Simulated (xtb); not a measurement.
xtb input (GFN1-xTB):

```bash
xtb mol.xyz --gfn 1 --opt tight --chrg 0 --uhf 0
```
mol.xyz:
```
3

Se    -0.00000000    -0.00000000    -1.69647763
C      0.00000000     0.00000000     0.00000000
Se     0.00000000     0.00000000     1.69647763
```

End of the output:

```
         :::::::::::::::::::::::::::::::::::::::::::::::::::::
         ::                     SUMMARY                     ::
         :::::::::::::::::::::::::::::::::::::::::::::::::::::
         :: total energy              -8.749379783583 Eh    ::
         :: gradient norm              0.000334750418 Eh/a0 ::
         :: HOMO-LUMO gap              2.950802673235 eV    ::
         ::.................................................::
         :: SCC energy                -8.809204837023 Eh    ::
         :: -> electrostatic           0.000481856125 Eh    ::
         :: repulsion energy           0.060847917447 Eh    ::
         :: dispersion energy         -0.001022864007 Eh    ::
         :: halogen bond corr.         0.000000000000 Eh    ::
         :: add. restraining           0.000000000000 Eh    ::
         :: total charge               0.000000000000 e     ::
         :::::::::::::::::::::::::::::::::::::::::::::::::::::

           -------------------------------------------------
          |                Property Printout                |
           -------------------------------------------------

    * Orbital Energies and Occupations

         #    Occupation            Energy/Eh            Energy/eV
      -------------------------------------------------------------
         1        2.0000           -0.8743274             -23.7917
         2        2.0000           -0.8648698             -23.5343
         3        2.0000           -0.5699527             -15.5092
         4        2.0000           -0.4734241             -12.8825
         5        2.0000           -0.4642465             -12.6328
         6        2.0000           -0.4642465             -12.6328
         7        2.0000           -0.3841588             -10.4535
         8        2.0000           -0.3841588             -10.4535 (HOMO)
         9                         -0.2757188              -7.5027 (LUMO)
        10                         -0.2757188              -7.5027
        11                         -0.1696450              -4.6163
        12                         -0.1145855              -3.1180
        13                         -0.0377870              -1.0282
        14                         -0.0377870              -1.0282
        15                         -0.0367374              -0.9997
        16                         -0.0367374              -0.9997
        17                         -0.0330808              -0.9002
        18                         -0.0330808              -0.9002
        19                          0.1059984               2.8844
       ...                                ...                  ...
        22                          0.7912954              21.5322
      -------------------------------------------------------------
                  HL-Gap            0.1084400 Eh            2.9508 eV
             Fermi-level           -0.3299388 Eh           -8.9781 eV

  Mulliken/CM5 charges         n(s)   n(p)   n(d)
     1Se   -0.01138 -0.00289   1.935  4.089 -0.012
     2C     0.02276  0.00578   1.216  2.761  0.000
     3Se   -0.01138 -0.00289   1.935  4.089 -0.012

Wiberg/Mayer (AO) data.
largest (>0.10) Wiberg bond orders for each atom

 ---------------------------------------------------------------------------
     #   Z sym  total        # sym  WBO       # sym  WBO       # sym  WBO
 ---------------------------------------------------------------------------
     1  34 Se   2.462 --     2 C    1.964     3 Se   0.498
     2   6 C    3.928 --     1 Se   1.964     3 Se   1.964
     3  34 Se   2.462 --     2 C    1.964     1 Se   0.498
 ---------------------------------------------------------------------------

Topologies differ in total number of bonds
Writing topology from bond orders to xtbtopo.mol

 dipole moment from electron density (au)
     X       Y       Z
  -0.0000   0.0000  -0.0000  total (Debye):    0.000

           -------------------------------------------------
Note: The following floating-point exceptions are signalling: IEEE_UNDERFLOW_FLAG IEEE_DENORMAL
normal termination of xtb
          |                Geometry Summary                 |
           -------------------------------------------------

      molecular mass/u    :      169.9295130
   center of mass at/Å    :        0.0000000      -0.0000000       0.0000000
  moments of inertia/u·Å² :        0.2266304E-31   0.4515879E+03   0.4515879E+03
rotational constants/cm⁻¹ :        0.7438382E+33   0.3732968E-01   0.3732968E-01

 * 2 selected distances

     #   Z          #   Z                                           value/Å
     1  34 Se       2   6 C                                       1.6910415 (min)
     2   6 C        3  34 Se                                      1.6910415 (max)

 * 1 distinct bonds (by element types)

   Z      Z             #   av. dist./Å        max./Å        min./Å
   6 C   34 Se          2     1.6910415     1.6910415     1.6910415

optimized geometry written to: xtbopt.xyz

           -------------------------------------------------
          | TOTAL ENERGY               -8.749379783583 Eh   |
          | GRADIENT NORM               0.000334750418 Eh/α |
          | HOMO-LUMO GAP               2.950802673235 eV   |
           -------------------------------------------------

------------------------------------------------------------------------
------------------------------------------------------------------------
 total:
 SCF:
 ANC optimizer:
```
